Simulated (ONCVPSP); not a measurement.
Logarithmic derivatives: molybdenum, ONCV

```json
{
 "Element": "Mo",
 "Generator": "ONCVPSP 4.0.1",
 "Type": "optimised norm-conserving Vanderbilt (ONCV)",
 "Functional": "PBEsol",
 "Relativity": "scalar-relativistic",
 "Frozen core": "[Ar] 3d10",
 "Valence charge": "14",
 "Reference configuration": "4s2 4p6 4d5 5s1",
 "Partial waves": "4s+5s: rc 1.70 bohr, ncon 4, nbas 8, qcut 9.1 1/bohr, 3 projectors, debl 2.3 Ha; 4p: rc 1.65 bohr, ncon 3, nbas 7, qcut 7 1/bohr, 1 projector; 4d: rc 1.50 bohr, ncon 4, nbas 7, qcut 6 1/bohr, 1 projector",
 "Local potential": "polynomial inside 1.00 bohr (lpopt 4, dvloc0 4 Ha)",
 "Core correction": "none"
}
```

The phase is arctan(r·R′/R) of the radial function R(r), unwrapped; energies in Ha, scanned from -4 to 5 Ha. A pole is an energy at which the radial function vanishes at the test radius. The pseudo phase is shifted by a multiple of π to meet the all-electron one at the reference energy, and phase errors are pseudo minus all-electron; the curves can meet again beyond the range given. Levels narrower than the energy grid can be missing from the lists of poles.

| channel | radius (bohr) | reference energy (Ha) | poles, all-electron | poles, pseudo | unbroken range about the reference energy with phases within 0.05 rad | phase error 1 Ha above the reference energy (rad) |
| --- | --- | --- | --- | --- | --- | --- |
| s | 1.73 | -0.15 | -1.86 | -1.86 | the whole range | +0.000 |
| p | 1.68 | -1.41 | -0.53 | -0.55 | below 1.0 | -0.006 |
| d | 1.53 | -0.14 | 2.17 | 2.13 | below 4.7 | -0.001 |

Phases in the p channel:

```json
{"E (Ha)": "-3.98", "all-electron": "1.193", "pseudo": "1.190"}
{"E (Ha)": "-3.74", "all-electron": "1.159", "pseudo": "1.156"}
{"E (Ha)": "-3.50", "all-electron": "1.116", "pseudo": "1.112"}
{"E (Ha)": "-3.26", "all-electron": "1.058", "pseudo": "1.053"}
{"E (Ha)": "-3.02", "all-electron": "0.975", "pseudo": "0.969"}
{"E (Ha)": "-2.78", "all-electron": "0.849", "pseudo": "0.841"}
{"E (Ha)": "-2.54", "all-electron": "0.641", "pseudo": "0.629"}
{"E (Ha)": "-2.30", "all-electron": "0.276", "pseudo": "0.261"}
{"E (Ha)": "-2.06", "all-electron": "-0.277", "pseudo": "-0.288"}
{"E (Ha)": "-1.82", "all-electron": "-0.791", "pseudo": "-0.795"}
{"E (Ha)": "-1.58", "all-electron": "-1.109", "pseudo": "-1.109"}
{"E (Ha)": "-1.34", "all-electron": "-1.293", "pseudo": "-1.293"}
{"E (Ha)": "-1.10", "all-electron": "-1.409", "pseudo": "-1.410"}
{"E (Ha)": "-0.86", "all-electron": "-1.490", "pseudo": "-1.492"}
{"E (Ha)": "-0.62", "all-electron": "-1.551", "pseudo": "-1.554"}
{"E (Ha)": "-0.38", "all-electron": "-1.600", "pseudo": "-1.606"}
{"E (Ha)": "-0.14", "all-electron": "-1.642", "pseudo": "-1.651"}
{"E (Ha)": "0.10", "all-electron": "-1.681", "pseudo": "-1.694"}
{"E (Ha)": "0.34", "all-electron": "-1.718", "pseudo": "-1.737"}
{"E (Ha)": "0.58", "all-electron": "-1.756", "pseudo": "-1.783"}
{"E (Ha)": "0.82", "all-electron": "-1.796", "pseudo": "-1.835"}
{"E (Ha)": "1.06", "all-electron": "-1.840", "pseudo": "-1.899"}
{"E (Ha)": "1.30", "all-electron": "-1.892", "pseudo": "-1.982"}
{"E (Ha)": "1.54", "all-electron": "-1.955", "pseudo": "-2.099"}
{"E (Ha)": "1.78", "all-electron": "-2.036", "pseudo": "-2.279"}
{"E (Ha)": "2.02", "all-electron": "-2.145", "pseudo": "-2.575"}
{"E (Ha)": "2.26", "all-electron": "-2.300", "pseudo": "-3.040"}
{"E (Ha)": "2.50", "all-electron": "-2.528", "pseudo": "-3.563"}
{"E (Ha)": "2.74", "all-electron": "-2.855", "pseudo": "-3.942"}
{"E (Ha)": "2.98", "all-electron": "-3.258", "pseudo": "-4.170"}
{"E (Ha)": "3.22", "all-electron": "-3.634", "pseudo": "-4.311"}
{"E (Ha)": "3.46", "all-electron": "-3.910", "pseudo": "-4.405"}
{"E (Ha)": "3.70", "all-electron": "-4.098", "pseudo": "-4.473"}
{"E (Ha)": "3.94", "all-electron": "-4.225", "pseudo": "-4.523"}
{"E (Ha)": "4.18", "all-electron": "-4.316", "pseudo": "-4.563"}
{"E (Ha)": "4.42", "all-electron": "-4.383", "pseudo": "-4.596"}
{"E (Ha)": "4.66", "all-electron": "-4.434", "pseudo": "-4.625"}
{"E (Ha)": "4.90", "all-electron": "-4.475", "pseudo": "-4.649"}
```

Timing: the ONCVPSP run behind this took 3.9 s of wall time on one thread (processor not recorded).
